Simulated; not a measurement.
All-electron atom: the calcium ion Ca17+ in [He] 2s1.

Method: non-relativistic Kohn-Sham, TPSS, spin-polarised, spherical densities, point nucleus; open shells are filled with parallel spins first; meta-GGA in the generalised Kohn-Sham scheme; computed with a radial shooting solver on a logarithmic mesh with Libxc functionals.

Energy parts (hartree):
| part | energy |
|---|---|
| total | -430.00497 |
| kinetic | 429.94786 |
| electron-nucleus | -879.59086 |
| Hartree | 33.80636 |
| exchange-correlation | -14.16832 |

Orbitals (lengths in bohr, moments of r in powers of bohr; r(max) is where P^2 peaks; r(90%) holds 90 % of the orbital's charge):
[
 {"orbital": "1s up", "occ.": "1", "eigenvalue (hartree)": "-179.7224", "<r^2>": "0.007849", "r(max)": "0.05065", "<r>": "0.07658", "r(90%)": "0.136"},
 {"orbital": "1s down", "occ.": "1", "eigenvalue (hartree)": "-179.5403", "<r^2>": "0.007850", "r(max)": "0.05069", "<r>": "0.07660", "r(90%)": "0.136"},
 {"orbital": "2s up", "occ.": "1", "eigenvalue (hartree)": "-41.31688", "<r^2>": "0.1192", "r(max)": "0.2770", "<r>": "0.3197", "r(90%)": "0.487"}
]

The highest occupied level is 2s up at -1124.3 eV. The electron density at the nucleus is 5192 e/bohr^3. For comparison, the ionisation energy in NIST's Atomic Spectra Database is 1157.7 eV (theoretical). In exact Kohn-Sham theory the highest level is minus the ionisation energy, but local and semilocal functionals leave it too shallow, through self-interaction and a potential that decays too fast; potentials with the right tail come closer. The spin density at the nucleus is 276.4 e/bohr^3 (1s 3.5, 2s 272.9), a Fermi contact field of 1.45e+04 T. The density falls to 0.001 e/bohr^3 at r = 0.88 bohr. Virial ratio -V/T = 2.00013. Spin moment in Bohr magnetons: 1.

Empty levels of this run are not shown, since the potential may be unsettled where no density lies.

Time and hardware: the run behind this took 0.18 s of wall time on one thread (processor not recorded).
